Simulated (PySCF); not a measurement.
BeCl, SMILES [Be+][Cl], charge +1. Atoms are numbered in the order given.

```xyz
2

Be     0.0000     0.0000    -1.3965
Cl     0.0000     0.0000     0.3286
```
Charge +1, spin multiplicity 1.

Coordinates come from a B3LYP-D3(BJ)/def2-TZVPD optimisation. The multiplicity is an assumed one; other spin states were not compared.

Level of theory: PBE/def2-TZVPD (PySCF).

Atomic charges (e):

```tsv
atom	meta-Löwdin	IAO
Be1	1.51	1.71
Cl2	-0.51	-0.71
```
